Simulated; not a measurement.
AlCl2(NCO) (AlCNCl2O) was relaxed with PBE-D4 (def2-SVP) in these states: charge +1 doublet, neutral singlet. The geometries follow in no particular order.

A:

```
atom   x (Å)   y (Å)   z (Å)
 Al1   0.343  -0.043   1.082
 Cl2  -0.972   0.504   2.613
 Cl3   2.286  -0.669   1.536
  N4  -0.189   0.023  -0.598
  C5  -0.556   0.070  -1.755
  O6  -0.912   0.115  -2.878
```

B:

```xyz
6

Al   -1.153    0.215    0.283
Cl   -2.427    0.522   -1.338
Cl   -1.586    0.216    2.322
N     0.568   -0.104   -0.139
C     1.740   -0.321   -0.427
O     2.858   -0.528   -0.702
```

Question: Judge from the bond lengths which geometry belongs to which state (an estimate).

Answer: A is the neutral singlet (Al1–N4 1.764 Å, N4–C5 1.214 Å, C5–O6 1.180 Å); B is the charge +1 doublet (Al1–N4 1.800 Å, N4–C5 1.227 Å, C5–O6 1.170 Å).

Time and hardware: of two timed runs behind this (PBE-D4/def2-SVP relaxation; inputs of 6 atoms), the shorter took 7 s of wall time and the longer 11 s, on 4 threads of Intel Xeon at 2.5 GHz. The hosts were shared, and the program was a development build.
